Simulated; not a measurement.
Reaction (formal exchange of groups at the Si–C bond): `C[SiH](Cl)S[SiH2]Cl` + `C#CC=C` → `C=C[SiH](Cl)S[SiH2]Cl` + `C#CC`

Isolated molecules relaxed with PBE0-D4/def2-TZVP; ΔE leaves out vibrations. CBS: MP2 limit from def2 TZ/QZ plus the TZ coupled-cluster correction, frozen cores. This one scheme is used for every species. DFT in def2-TZVPP. B3LYP here is the variant with VWN-RPA as its local correlation; programs differ in this. Each species was taken in one conformer, which may not be the lowest.

`C[SiH](Cl)S[SiH2]Cl`:

Cartesian coordinates in Å:
```
C 1.689 -0.698 -1.600
Si 0.771 -0.186 -0.076
Cl 0.531 -1.802 1.176
S -1.128 0.564 -0.712
Si -2.136 0.784 1.145
Cl -1.081 1.950 2.464
H 1.144 -1.479 -2.134
H 2.675 -1.081 -1.330
H 1.818 0.158 -2.267
H 1.486 0.842 0.710
H -2.362 -0.519 1.801
H -3.408 1.466 0.824
```

`C#CC=C`:

Cartesian coordinates in Å:
```
C -2.035 -0.411 -0.421
C -0.906 -0.012 -0.311
C 0.417 0.488 -0.205
C 1.372 -0.072 0.536
H -3.033 -0.770 -0.512
H 0.634 1.386 -0.778
H 2.365 0.358 0.575
H 1.185 -0.967 1.117
```

`C=C[SiH](Cl)S[SiH2]Cl`:

Cartesian coordinates in Å:
```
C 1.185 -0.267 1.704
C 0.628 0.719 1.007
Si -1.171 0.825 0.607
Cl -2.141 -0.779 1.450
S -1.495 0.896 -1.503
Si -0.191 -0.672 -2.105
Cl 1.727 -0.006 -2.420
H 2.252 -0.294 1.901
H 0.596 -1.087 2.101
H 1.262 1.514 0.618
H -1.814 2.055 1.119
H -0.136 -1.736 -1.081
H -0.702 -1.168 -3.399
```

`C#CC`:

Cartesian coordinates in Å:
```
C 1.179 -0.787 -0.938
C 0.347 -0.232 -0.276
C -0.658 0.440 0.524
H 1.917 -1.280 -1.525
H -0.219 0.853 1.434
H -1.115 1.260 -0.034
H -1.451 -0.254 0.815
```

```tsv
level	ΔE (kJ/mol)
B3LYP-D4	14.2
SCS-MP2/def2-QZVPP	12.4
```

Problem. What does CCSD(T)/CBS give? (Best estimate.)

Solution. The calculation gave: +12.4 kJ/mol. The listed levels differ from it by 1.8, 0.0 kJ/mol.

Largest T1 diagnostic among the species: 0.012.

The D4 term adds −6.3 kJ/mol with B3LYP and −3.9 kJ/mol with PBE0; it sums over pairs of atoms, weighted by their polarisabilities, and B3LYP, whose exchange is more repulsive, gets the larger term.

CCSD(T)/CBS has its own doubt, a few kJ/mol and more with outer-core shells, so smaller differences from it don't rank the levels.

Wall-clock times of runs on species here (7 to 13 atoms): PBE0-D4/def2-TZVPP single point (4 runs), 0.75 to 2 s each on 2 to 4 threads, plus one NVIDIA H100 GPU for 2 of the runs; MP2/def2-QZVPP single point (3 runs), 5.5 to 8 s each on 2 to 4 threads, plus one NVIDIA H100 GPU for 2 of the runs; CCSD(T)/def2-TZVPP single point (4 runs), 7 to 16 s each on 2 to 4 threads, plus one NVIDIA H100 GPU for 2 of the runs; PBE0-D4/def2-TZVP vibrational analysis (2 runs), 21 to 33 s each on 4 threads. They ran on various AMD EPYC and Arm Neoverse processors. The hosts and some GPUs were shared with other jobs. The program was a development build.
